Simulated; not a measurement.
Frontier orbitals of C2H4BFS (`CC1SB1F`).

Charge 0, multiplicity 1. Geometry: relaxed with PBE0-D4/def2-TZVP. Basis def2-TZVPP, the Gaussian-basis code of the program.

```json
{"functional": "PBE", "HOMO (eV)": "-6.43", "LUMO (eV)": "-1.41", "gap (eV)": "5.02"}
{"functional": "BLYP", "HOMO (eV)": "-6.26", "LUMO (eV)": "-1.26", "gap (eV)": "5.00"}
{"functional": "PBE0", "HOMO (eV)": "-7.62", "LUMO (eV)": "-0.45", "gap (eV)": "7.17"}
{"functional": "r2SCANh", "HOMO (eV)": "-7.11", "LUMO (eV)": "-0.74", "gap (eV)": "6.37"}
{"functional": "CAM-B3LYP", "HOMO (eV)": "-8.92", "LUMO (eV)": "0.66", "gap (eV)": "9.58"}
{"functional": "ωB97M-V", "HOMO (eV)": "-9.78", "LUMO (eV)": "1.53", "gap (eV)": "11.31"}
```

Against PBE, PBE0 changes HOMO and LUMO by −1.19 and +0.96 eV, ωB97M-V by −3.35 and +2.95 eV. A gap of 5.02 eV thus becomes 11.31 eV for the same molecule, so an orbital gap means little without its functional. A positive LUMO is unbound and depends on the basis.

Wall-clock times of runs on this molecule (9 atoms): PBE0-D4/def2-TZVPP single point, 3.9 s; PBE0-D4/def2-TZVP vibrational analysis, 3.2 min. They ran on 2 threads of Arm Neoverse V1. The hosts were shared with other jobs. The program was a development build.
